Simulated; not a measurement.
Values are calculated unless marked as measured or tabulated.
Species: Sb. Configuration: [Kr] 4d10 5s1.5 5p3 6p0.5 (fractional occupations, a model configuration). Code: a radial shooting solver on a logarithmic mesh with Libxc functionals. Model: non-relativistic Kohn-Sham, BLYP, spin-unpolarised, spherical densities, point nucleus; relativity is left out, which matters for an element this heavy.

Local quantities along the radius. ELF = 1/(1 + alpha^2) is the electron localisation function; alpha = (tau - tau_W)/tau_unif compares the Pauli kinetic energy density with that of the uniform gas; s = |grad rho|/(2 (3 pi^2)^(1/3) rho^(4/3)) is the reduced gradient; -r V(r) is the screened charge that the Kohn-Sham potential presents (atomic units).

r (bohr)	ELF	alpha	s	-r V(r)
0.002706	0.999	0.02465	0.3981	50.36
0.003787	0.999	0.02860	0.4127	50.08
0.005299	0.999	0.03526	0.4336	49.70
0.007415	0.998	0.04727	0.4642	49.17
0.01038	0.995	0.07125	0.5089	48.45
0.01452	0.984	0.1257	0.5731	47.47
0.02032	0.933	0.2690	0.6566	46.17
0.02843	0.690	0.6699	0.7170	44.48
0.03979	0.346	1.375	0.5933	42.32
0.05568	0.402	1.219	0.3201	39.66
0.07791	0.696	0.6613	0.3096	36.45
0.109	0.697	0.6594	0.4639	32.65
0.1526	0.363	1.325	0.4588	28.32
0.2118	0.485	1.031	0.2240	23.84
0.2963	0.762	0.5594	0.3893	19.21
0.4147	0.457	1.090	0.7189	14.84
0.5803	0.272	1.638	0.2503	10.84
0.812	0.770	0.5473	0.3423	7.449
1.136	0.615	0.7907	0.7135	4.728
1.59	0.233	1.814	0.8944	2.992
2.225	0.431	1.150	0.7374	1.971
3.114	0.631	0.7653	1.155	1.322
4.357	0.212	1.929	2.248	0.9064
6.097	0.004	15.25	2.656	0.6298
8.532	0.042	4.786	0.7812	0.5361
11.94	0.105	2.913	1.799	0.4656
16.71	0.041	4.859	4.154	0.3542
23.38	0.003	17.31	12.09	0.2446

On this mesh the ELF has minima near r = 0.047, 0.18, 0.49, 1.6, 6.1 bohr, which separate the shells, and maxima near 0.092 (0.75), 0.30 (0.76), 0.81 (0.77), 3.1 (0.63), 12 (0.11).

The calculation behind this took 0.13 s of wall time on one thread of Intel Xeon Platinum 8375C. The host was shared with other jobs.
